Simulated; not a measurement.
Reactions of CH7AlN2, SMILES `[CH3][Al]([NH2])[NH2]`.

Gas-phase electronic energies from the program, PBE0-D4/def2-TZVP geometries. CCSD(T)/CBS is the MP2 limit (def2-TZVPP, def2-QZVPP) plus CCSD(T) − MP2 in def2-TZVPP, frozen cores. This one scheme is used for every species, atoms too. DFT in def2-TZVPP. No spin–orbit coupling; open shells (•) take unrestricted orbitals. Spin–orbit coupling would lower the free atoms: a little for Al, C. For Br outer-core shells are correlated without core-valence functions, so the limit isn't a true one: a few kJ/mol of doubt a bond, and 10 to 20 or more in all where bonds break to atoms. Scalar relativity is left out up to krypton. One conformer a species, not always the lowest.

```json
{"reaction": "`[CH3][Al]([NH2])[NH2]` + `N=CF` → `[CH3][Al]([NH2])[C](=N)F` + NH₃", "r2SCAN-D4 (kJ/mol)": "67", "MP2/CBS(def2) (kJ/mol)": "72"}
{"reaction": "`[CH3][Al]([NH2])[NH2]` + `F[SiH2]N[SiH3]` → `CN([SiH3])[SiH2]F` + `[NH2][AlH][NH2]`", "r2SCAN-D4 (kJ/mol)": "87", "MP2/CBS(def2) (kJ/mol)": "87"}
{"reaction": "`[CH3][Al]([NH2])[NH2]` + H₂S → `[NH2][Al]([NH2])[SH]` + CH₄", "r2SCAN-D4 (kJ/mol)": "-119", "MP2/CBS(def2) (kJ/mol)": "-120"}
{"reaction": "`[CH3][Al]([NH2])[NH2]` + HCl → `[CH3][Al]([NH2])[Cl]` + NH₃", "r2SCAN-D4 (kJ/mol)": "-90", "MP2/CBS(def2) (kJ/mol)": "-90"}
{"reaction": "`[CH3][Al]([NH2])[NH2]` → Al• + C• + 7 H• + 2 N•", "r2SCAN-D4 (kJ/mol)": "3884", "MP2/CBS(def2) (kJ/mol)": "3941"}
{"reaction": "`[CH3][Al]([NH2])[NH2]` + H–F → `[NH2][Al]([NH2])[F]` + CH₄", "r2SCAN-D4 (kJ/mol)": "-196", "MP2/CBS(def2) (kJ/mol)": "-192"}
{"reaction": "`[CH3][Al]([NH2])[NH2]` + H₂O → `[NH2][Al]([NH2])[OH]` + CH₄", "r2SCAN-D4 (kJ/mol)": "-138", "MP2/CBS(def2) (kJ/mol)": "-137"}
{"reaction": "`[CH3][Al]([NH2])[NH2]` + `[AlH3]` → `[CH3][Al]([NH2])[AlH2]` + NH₃", "r2SCAN-D4 (kJ/mol)": "83", "MP2/CBS(def2) (kJ/mol)": "94"}
{"reaction": "`[CH3][Al]([NH2])[NH2]` + CH₃OH → `C[O][Al]([NH2])[NH2]` + CH₄", "r2SCAN-D4 (kJ/mol)": "-134", "MP2/CBS(def2) (kJ/mol)": "-135"}
{"reaction": "`[CH3][Al]([NH2])[NH2]` + HBr → `[CH3][Al]([NH2])[Br]` + NH₃", "r2SCAN-D4 (kJ/mol)": "-89", "MP2/CBS(def2) (kJ/mol)": "-92"}
```

Q: Give the CCSD(T)/CBS values in the same order. (Best estimate.)

A: The calculation gave: 69, 84, -116, -87, 3904, -190, -134, 83, -132, -88 kJ/mol.

Largest T1 diagnostic: 0.018, for Al•.

Wall times of runs on species here (2 to 13 atoms): PBE0-D4/def2-TZVPP single point (22 runs), 0.15 to 4.1 s each on 2 to 4 threads; CCSD(T)/def2-TZVPP single point (22 runs), 0.25 s to 6.6 min each on 2 to 4 threads, plus one NVIDIA H100 GPU for 3 of the runs; CCSD(T)/def2-QZVPP single point (14 runs), 0.75 s to 8.8 min each on 2 to 4 threads, plus one NVIDIA H100 GPU for 3 of the runs; PBE0-D4/def2-TZVP vibrational analysis (21 runs), 0.8 s to 3.3 min each on 2 to 4 threads, plus one NVIDIA H100 GPU for one of the runs. They ran on various AMD EPYC, Arm Neoverse and Intel Xeon processors (where recorded). Some hosts and some GPUs were shared, and the program was a development build.
